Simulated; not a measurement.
Consider the cleavage of the Si–B bond: `CB[SiH](C)S` + HCl → `C[SiH](S)Cl` + `BC`.

Gas-phase electronic energies from the program, PBE0-D4/def2-TZVP geometries. CCSD(T)/CBS is the MP2 limit (def2-TZVPP, def2-QZVPP) plus CCSD(T) − MP2 in def2-TZVPP, frozen cores. This one scheme is used for every species. DFT in def2-TZVPP. HSE06 is defined as in plane-wave codes. One conformer a species, not always the lowest. Close contacts that the SMILES don't draw, and that count in the energies: S···B 2.12 Å in `CB[SiH](C)S`.

Task: Is it downhill or uphill in electronic energy at CCSD(T)/CBS, and by how much? (An estimate is asked.)

Result: The calculation gave: Downhill: ΔE = -29.8 kcal/mol.

Task: What do these levels give: r2SCANh-D4, HSE06-D4, ωB97M-V, HF/def2-TZVPP, CCSD(T)/def2-TZVPP, MP2/def2-QZVPP? (Best estimate.)

Result: The calculation gave: r2SCANh-D4 -28.2, HSE06-D4 -25.6, ωB97M-V -30.4, HF/def2-TZVPP -46.2, CCSD(T)/def2-TZVPP -28.5, MP2/def2-QZVPP -29.8 kcal/mol.

Largest T1 diagnostic among the species: 0.011.

In def2-TZVPP, CCSD(T) changes the Hartree–Fock value by +17.7 kcal/mol (the triples alone add +2.6 kcal/mol) and MP2 changes it by +17.2 kcal/mol. From BLYP to BHLYP (50 % exact exchange), in def2-TZVPP and without D4, ΔE moves by −6.1 kcal/mol. The D4 term adds +2.0 kcal/mol with B3LYP and +1.1 kcal/mol with PBE0; it sums over pairs of atoms, weighted by their polarisabilities, and B3LYP, whose exchange is more repulsive, gets the larger term.

B3LYP here is the variant with VWN-RPA as its local correlation; programs differ in this.

Wall-clock times of runs on species here (2 to 14 atoms): PBE0-D4/def2-TZVPP single point (4 runs), 0.2 to 4.9 s each on 2 to 4 threads; HSE06-D4/def2-TZVPP single point, 4.5 s on 2 threads; PBE0-D4/def2-TZVP relaxation (4 runs), 0.65 to 43 s each on 2 to 4 threads; PBE0-D4/def2-TZVP vibrational analysis (4 runs), 1.5 s to 3.9 min each on 2 to 4 threads. The processor was Arm Neoverse V2 (where recorded). Some hosts were shared, so the times are rough. The program was a development build.
